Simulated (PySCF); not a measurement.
Geometry:
```json
{"atom": "N1", "x (Å)": "-1.486", "y (Å)": "-2.515", "z (Å)": "1.250"}
{"atom": "C2", "x (Å)": "-1.000", "y (Å)": "-1.564", "z (Å)": "0.837"}
{"atom": "C3", "x (Å)": "-0.410", "y (Å)": "-0.372", "z (Å)": "0.304"}
{"atom": "Si4", "x (Å)": "-1.688", "y (Å)": "0.411", "z (Å)": "-0.961"}
{"atom": "C5", "x (Å)": "-0.148", "y (Å)": "0.624", "z (Å)": "1.355"}
{"atom": "O6", "x (Å)": "0.848", "y (Å)": "1.301", "z (Å)": "1.380"}
{"atom": "O7", "x (Å)": "0.669", "y (Å)": "-0.629", "z (Å)": "-0.532"}
{"atom": "Si8", "x (Å)": "2.182", "y (Å)": "0.015", "z (Å)": "-0.467"}
{"atom": "H9", "x (Å)": "-1.840", "y (Å)": "-0.626", "z (Å)": "-1.972"}
{"atom": "H10", "x (Å)": "-2.927", "y (Å)": "0.702", "z (Å)": "-0.238"}
{"atom": "H11", "x (Å)": "-1.022", "y (Å)": "1.611", "z (Å)": "-1.449"}
{"atom": "H12", "x (Å)": "-0.954", "y (Å)": "0.728", "z (Å)": "2.099"}
{"atom": "H13", "x (Å)": "2.696", "y (Å)": "-0.843", "z (Å)": "-1.535"}
{"atom": "H14", "x (Å)": "2.202", "y (Å)": "1.415", "z (Å)": "-0.880"}
{"atom": "H15", "x (Å)": "2.875", "y (Å)": "-0.250", "z (Å)": "0.787"}
```

Method: shieldings: GIAO PBE0/pcSseg-1, GFN2-xTB structure, in PySCF 2.14.0 with density-fitted response routines (single conformer, no solvent, no relativistic terms, fast rotation and ring inversion assumed for equivalent nuclei).

Q: Predict the 2D correlation tables (HSQC, COSY, HMBC).

A: 

HSQC (one-bond C–H):
```
        δH          δC
9.65 (H12)  201.4 (C5)
```

HMBC (two and three bonds, from the bond graph):
```
                δH                                 δC
        9.65 (H12)              118.3 (C2), 71.0 (C3)
5.15 (H13/H14/H15)                          71.0 (C3)
 4.26 (H9/H10/H11)  201.4 (C5), 118.3 (C2), 71.0 (C3)
```

No COSY cross peaks are expected.

δ = σ(ref) − σ, references computed at the same level: TMS for $^{1}$H, $^{13}$C.

Shifts are as computed. Against solution values, carbons near 30 ppm lie about +3 ppm off and those near 130 ppm about +5 ppm. Of 1309 compounds with measured shifts, 239 miss one by over three times the rms of a fit or turn the order of signals round; such compounds aren't used in these exercises.

Cost: the PBE0/pcSseg-1 NMR shielding run behind this (15 atoms in its input) took 53 s of wall time on one thread of Arm Neoverse N1, with a peak memory of 0.83 GiB. The host was shared with other jobs.
